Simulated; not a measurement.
Task: Excited configurations of Np II: one electron is placed in a higher orbital outside [Rn] 5f5. The ground configuration is [Rn] 5f4 6d1 7s1. All-electron calculation, scalar-relativistic Kohn-Sham, r2SCAN, spin-polarised, spherical densities, finite nucleus; open shells are filled with parallel spins first (spin-orbit coupling, left out, can overturn this in heavy ions); meta-GGA in the generalised Kohn-Sham scheme; Fermi nuclear charge, rms radius 5.7436 fm. Program: a radial shooting solver on a logarithmic mesh with Libxc functionals. Excitation = E - E(ground); binding = E(ion) - E, where the ion is the core of charge +2; n* = 2/sqrt(2 binding) in atomic units, and the quantum defect is n - n*.

| outer orbital | excitation (eV) | binding (eV) | n* | quantum defect | eigenvalue (eV) | <r> (bohr) |
|---|---|---|---|---|---|---|
| 6d | -0.003 | 9.691 | 2.370 | 3.630 | -6.456 | 3.109 |
| 6f | 6.267 | 3.421 | 3.989 | 2.011 | -2.437 | 8.937 |
| 7p | 1.933 | 7.754 | 2.649 | 4.351 | -6.052 | 5.095 |
| 7d | 5.206 | 4.481 | 3.485 | 3.515 | -3.387 | 7.973 |
| 7f | 7.413 | 2.275 | 4.891 | 2.109 | -1.734 | 15.39 |

Estimate the row for 7s.

Result: excitation (eV) -1.927; binding (eV) 11.615; n* 2.165; quantum defect 4.835; eigenvalue (eV) -9.303; <r> (bohr) 3.806. The Delta-SCF ionisation energy is 9.688 eV (NIST Atomic Spectra Database: 11.5 eV, semi-empirical). Self-interaction in the functional shifts the binding energies and quantum defects, so they are the method's values and not measured ones. Open shells are spherical and high-spin; term and fine-structure splittings are not resolved. Spin-orbit splitting is averaged out at the scalar-relativistic level. A negative excitation energy means that this level of theory puts the configuration below the NIST ground configuration.

Run times: 8 timed runs behind this needed 0.4 to 0.68 s of wall time each (median 0.41 s), on one thread of Arm Neoverse N1. The hosts were shared with other jobs.
